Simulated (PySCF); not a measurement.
A survey of ²⁹Si NMR shifts

PySCF 2.14.0 with density-fitted response routines calculation with structure optimised with GFN2-xTB and shieldings: GIAO PBE0/pcSseg-1; relativity neglected, no solvent model, one conformer, fast rotation and ring inversion assumed for equivalent nuclei.

Shieldings were converted by a linear fit to measured shifts: ²⁹Si (scatter 8.9 ppm rms, 25.8 ppm with the 6 outliers that the fit left out vs TMS, solution or neat liquid). Occasional misses reach two or three times the rms, and more in compound classes unlike the fitted ones.

Question: Give the ²⁹Si shifts of `O=S(=O)(O)C([SiH3])=C=S`, `CO[C@@]1(C)CO[Si@@H](Cl)O1`, `COCC(=O)O[SiH2]CCl`, `ClC[Si@H]1OCCOCO1`, `C[SiH2]N([SiH3])[Si@](N)(O)[SiH3]`.

Answer: 
| compound | environment | δ (ppm) |
| --- | --- | --- |
| O=S(=O)(O)C([SiH3])=C=S | silicon bonded to C, 3 H | -64.8 |
| CO[C@@]1(C)CO[Si@@H](Cl)O1 | silicon bonded to Cl, 2 O, H, in a 5-membered ring | -14.5 |
| COCC(=O)O[SiH2]CCl | silicon bonded to C, O, 2 H | -24.5 |
| ClC[Si@H]1OCCOCO1 | silicon bonded to C, 2 O, H, in a 7-membered ring | -18.8 |
| [CH3:1][SiH2:2][N:3]([SiH3:4])[Si@:5]([NH2:6])([OH:7])[SiH3:8] | Si5: silicon bonded to 2 N, O, Si | -21.5 |
| [CH3:1][SiH2:2][N:3]([SiH3:4])[Si@:5]([NH2:6])([OH:7])[SiH3:8] | Si2: silicon bonded to C, N, 2 H | -32.8 |
| [CH3:1][SiH2:2][N:3]([SiH3:4])[Si@:5]([NH2:6])([OH:7])[SiH3:8] | Si4: silicon bonded to N, 3 H | -55.7 |
| [CH3:1][SiH2:2][N:3]([SiH3:4])[Si@:5]([NH2:6])([OH:7])[SiH3:8] | Si8: silicon bonded to Si, 3 H | -108.4 |

Question: Match the shifts -19.2, -28.2, -65.7 ppm to `O=C=C(Cl)/C=C/[SiH3]`, `CC(=O)O[C@H](CCl)O[SiH3]`, `CO[C@@H]1COC[Si@@H](Cl)O1`.

Answer: -19.2: CO[C@@H]1COC[Si@@H](Cl)O1 (silicon bonded to C, Cl, O, H, in a 6-membered ring); -28.2: CC(=O)O[C@H](CCl)O[SiH3] (silicon bonded to O, 3 H); -65.7: O=C=C(Cl)/C=C/[SiH3] (silicon bonded to C, 3 H).

Timing: 8 timed runs behind this (PBE0/pcSseg-1 NMR shielding; inputs of 12 to 22 atoms) took 14 to 75 s of wall time each (median 37 s), on one thread of various AMD EPYC, Arm Neoverse and Intel Xeon processors. The hosts were shared with other jobs.
